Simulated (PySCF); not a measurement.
# Static response to an electric field

Compound: CH₁₃NSi₄.
Structure used (GFN2-xTB), in Å, numbered top down from 1:
```xyz
19
CH13NSi4 angstrom
N     -0.807    1.167   -1.900
Si    -0.459    0.315   -0.418
Si    -0.752    1.920    1.235
Si    -1.686   -1.658   -0.166
C      1.392   -0.136   -0.656
Si     2.249   -0.944    0.825
H     -1.714    1.584   -2.028
H     -0.493    0.782   -2.777
H     -2.115    2.469    1.215
H     -0.582    1.332    2.569
H      0.137    3.085    1.190
H     -1.421   -2.695   -1.174
H     -3.131   -1.403   -0.263
H     -1.473   -2.296    1.137
H      1.482   -0.805   -1.515
H      1.936    0.770   -0.927
H      2.161   -0.061    1.991
H      1.605   -2.224    1.135
H      3.662   -1.192    0.518
```

Level: CAM-B3LYP/def2-SVPD (PySCF), static field, nuclei fixed, core orbitals frozen in the response. The polarisability tensor in these axes (au):

```
x   136.51  -0.31   3.80
y    -0.31 141.49   4.66
z     3.80   4.66 124.53
```

What are the eigenvalues, a third of the trace, and Δα (Δα² = ½Σ(αi − αj)² over the three pairs)?

Principal values 122.34, 137.43 and 142.76 au; mean 134.18 au = 19.88 Å³ = 22.12 × 10⁻⁴⁰ C²·m²/J; Δα = 18.35 au (14 % of the mean).

What is the dipole moment, and where does it point?

(-0.04, 0.11, -1.68) D, 1.68 D in size, pointing from the negative to the positive side. Measured along this direction, the outermost atoms are H10 at the negative end and H8 at the positive end.

What molar refraction does this α imply?

Lorentz–Lorenz: R = (4π/3)N_A α = 2.5225 cm³/(mol·Å³) × 19.88 Å³ = 50.2 cm³/mol, in the limit of long wavelengths.

In a dilute gas of rigid molecules at 273 K, how does the orientational term μ²/3kT compare with the electronic polarisability?

In Gaussian units μ²/3kT = 25.08 Å³ against 19.88 Å³, a ratio of 1.26; the Debye molar polarisation (4π/3)N_A(α + μ²/3kT) is 113.4 cm³/mol, leaving out the vibrational part.

Directions of the eigenvectors, and the extent of the frame along each?

Largest value along (0.12, 0.96, 0.27), where the nuclei span 6.34 Å; middle along (0.96, -0.18, 0.22), 6.65 Å; least along (-0.26, -0.23, 0.94), 4.91 Å. The strongest response doesn't lie along the longest of the three spans.

Sum over states: ᾱ = Σ f/ω², ω in Eh. What share falls to these 8 lowest TDDFT singlets (eV, f)? 5.54, 0.0157; 5.86, 0.0642; 6.57, 0.0702; 7.04, 0.0248; 7.19, 0.0466; 7.26, 0.0711; 7.30, 0.1430; 7.40, 0.0497.

They add up to 7.67 au, 5.7 % of the 134.18 au; the largest single term is 1.99 au, from the state at 7.30 eV. Terms in order: 0.38, 1.39, 1.20, 0.37, 0.67, 1.00, 1.99, 0.67 au. Higher excitations give the rest. The strengths listed sum to 0.485.

Traceless (Buckingham) quadrupole moment about the centre of nuclear charge: eigenvalues?

-5.94, 0.57, 5.37 D·Å. The values depend on the origin, since the dipole doesn't vanish. The electronic extent ⟨r²⟩ about the same centre is 1722 bohr², a root-mean-square distance of 2.43 Å for the 82 electrons.

One conformer (not necessarily the lowest) at the GFN2-xTB geometry, without solvent, vibrations or thermal averaging.

Cost: the TDDFT CAM-B3LYP/def2-SVPD run behind this (19 atoms in its input) needed 82 s of wall time on one thread of Arm Neoverse V1, with a peak memory of 1.1 GiB. The host was shared, so the time is rough.
